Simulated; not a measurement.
## Molecular dynamics of C3H10FNSi

Input file:

```yaml
crystal:
  periodic: [false, false, false]
  atoms:
    - { symbol: C, position_ang: [0.012568, -1.084477, 1.276741] }
    - { symbol: C, position_ang: [0.623933, -0.186294, 0.170684] }
    - { symbol: C, position_ang: [1.42796, -0.985355, -0.852093] }
    - { symbol: F, position_ang: [0.488269, -1.768803, -1.681345] }
    - { symbol: Si, position_ang: [-0.76943, 0.845732, -0.730042] }
    - { symbol: "N", position_ang: [-1.411593, 2.134462, 0.315672] }
    - { symbol: H, position_ang: [0.799808, -1.591945, 1.864838] }
    - { symbol: H, position_ang: [-0.626157, -1.860363, 0.82288] }
    - { symbol: H, position_ang: [-0.603292, -0.491509, 1.973261] }
    - { symbol: H, position_ang: [1.311915, 0.551798, 0.632128] }
    - { symbol: H, position_ang: [1.991566, -0.334694, -1.540954] }
    - { symbol: H, position_ang: [2.108167, -1.719713, -0.385461] }
    - { symbol: H, position_ang: [-0.159769, 1.403243, -2.005932] }
    - { symbol: H, position_ang: [-1.959125, -0.024033, -1.044252] }
    - { symbol: H, position_ang: [-2.375078, 2.132692, 0.635933] }
    - { symbol: H, position_ang: [-0.882741, 2.956658, 0.592141] }
basis:
  gaussian: { orbitals: "6-31G" }
hamiltonian:
  xc: blyp
  dispersion: d4
md:
  timestep: 0.5
  n_steps: 100
  ensemble: nvt_langevin
  temperature: 1000.0
  initial_velocities: maxwell_boltzmann
  seed: 465454
  friction: 0.005
scf:
  lower_state_search: "off"
```

Command:

```bash
$ dft run input.yaml --threads 1 --pin off --max-ram 2048MiB --backend cpu --events-out ev --progress --plain --runs-dir out
```

It starts from a relaxed structure.

Output, in part (step lines, the closing report, with atoms numbered from 0):

```
md step     0: t =     0.00 fs  T =   937.5 K  F+E_penalty+E_count = -15353.62337025 eV  E_kin = 1.938900 eV  (16 SCF iters)
[... lines left out ...]
Total energy: -15352.75829562 eV, -564.2034608907 hartree
Atom 0 at     0.203520    -1.339496     1.397295 Å, force     0.830470    -0.263886     1.758242 eV/Å
Atom 1 at     0.624927    -0.330620     0.346959 Å, force    -0.143167     0.910641    -0.756003 eV/Å
Atom 2 at     1.313618    -0.871722    -0.922133 Å, force     1.100267    -1.249988     1.141940 eV/Å
Atom 3 at     0.272915    -1.377081    -1.787359 Å, force    -0.369844    -0.773773    -0.698640 eV/Å
Atom 4 at    -0.747931     0.774414    -0.554769 Å, force    -0.246157     1.655840     1.472334 eV/Å
Atom 5 at    -1.179046     2.323752     0.416937 Å, force    -0.391804    -1.487652     0.177896 eV/Å
Atom 6 at     1.179781    -1.807982     1.833514 Å, force    -1.595099     0.378625    -0.284075 eV/Å
Atom 7 at    -0.428358    -2.108764     1.000079 Å, force    -0.309175    -1.024679    -0.686419 eV/Å
Atom 8 at    -0.452993    -0.936408     2.248641 Å, force     1.144808     0.057901    -0.769804 eV/Å
Atom 9 at     1.388473     0.323845     0.780582 Å, force    -0.090567     0.630982     0.282306 eV/Å
Atom 10 at     1.820096    -0.059379    -1.487406 Å, force     0.118783    -0.416563     0.345512 eV/Å
Atom 11 at     2.009202    -1.755393    -0.660893 Å, force    -0.605963     1.058570    -0.571637 eV/Å
Atom 12 at     0.063747     1.148531    -1.694562 Å, force     0.270669     0.878832    -0.949578 eV/Å
Atom 13 at    -1.925482     0.007650    -1.089794 Å, force    -0.283573    -0.046469     0.323399 eV/Å
Atom 14 at    -1.745303     2.146473     1.262929 Å, force     0.289199     0.128675    -0.280215 eV/Å
Atom 15 at    -1.221664     3.315340     0.168246 Å, force     0.281153    -0.437055    -0.505257 eV/Å
Dipole moment:     0.128044     0.139975     0.350187 e Å
```

The steps, from the saved trajectory:

```tsv
time (fs)	T (K)	potential energy less start (eV)
0	938	0.000
1.5	804	0.257
3	668	0.591
4.5	645	0.658
6	563	0.705
7.5	467	0.900
9	444	0.976
10.5	526	0.798
12	495	0.821
13.5	497	0.865
15	560	0.735
16.5	664	0.598
18	576	0.741
19.5	452	0.969
21	503	0.866
22.5	481	0.934
24	375	1.192
25.5	348	1.208
27	412	1.145
28.5	413	1.180
30	421	1.241
31.5	548	1.016
33	634	0.827
34.5	545	0.983
36	505	0.989
37.5	596	0.852
39	586	0.843
40.5	491	1.037
42	523	1.036
43.5	581	0.949
45	494	1.049
46.5	488	0.998
48	570	0.810
49.5	550	0.804
```

The run went to its last step. The mean temperature of the second half is 49 % below the set value. A run of 0.05 ps of so small a system gives no equilibrium averages. Limits of this set-up: no polarisation functions.

The same pairs are bonded in the first frame and the last. Pairs count as bonded within 1.25 times the sum of covalent radii (0.12 Å more for H–H).

Last frame:

```xyz
16
Properties=species:S:1:pos:R:3
C 0.203 -1.339 1.397
C 0.625 -0.331 0.347
C 1.314 -0.872 -0.922
F 0.273 -1.377 -1.787
Si -0.748 0.774 -0.555
N -1.179 2.324 0.417
H 1.180 -1.808 1.833
H -0.428 -2.109 1.000
H -0.453 -0.936 2.249
H 1.389 0.324 0.781
H 1.820 -0.059 -1.487
H 2.009 -1.755 -0.661
H 0.064 1.149 -1.695
H -1.925 0.008 -1.090
H -1.745 2.147 1.263
H -1.222 3.315 0.168
```

Run time: 11 min on 1 thread of Arm Neoverse N1, on a shared host, peak memory 0.13 GiB.
